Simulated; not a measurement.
The californium ion Cf32+, configuration [Kr] 4d10 4f14 5s2 5p4. All-electron calculation, Dirac Kohn-Sham, relativistic LDA (MacDonald-Vosko exchange, VWN5 correlation), spin-unpolarised, spherical densities, finite nucleus; open shells fill j = l - 1/2 first; Fermi nuclear charge, rms radius 5.84 fm (estimated from 0.836 A^(1/3) + 0.57 fm). Program: a radial shooting solver on a logarithmic mesh with Libxc functionals.

Spin-orbit splittings of the eigenvalues, e(l+1/2) - e(l-1/2), with zeta = 2 splitting/(2l+1) and mean radii in bohr:

shell  occ.  splitting (eV)  zeta (eV)  <r> j=l-1/2  <r> j=l+1/2
2p        6            5179       3453      0.04123      0.05224
3p        6            1219      812.4       0.1253       0.1449
3d       10           240.0      95.99       0.1243       0.1300
4p        6           334.7      223.1       0.2844       0.3211
4d       10           61.35      24.54       0.3137       0.3240
4f       14           17.34      4.954       0.3042       0.3090
5p        4           106.4      70.92       0.5629       0.6174

Time and hardware: the run behind this needed 0.13 s of wall time on one thread (processor not recorded).
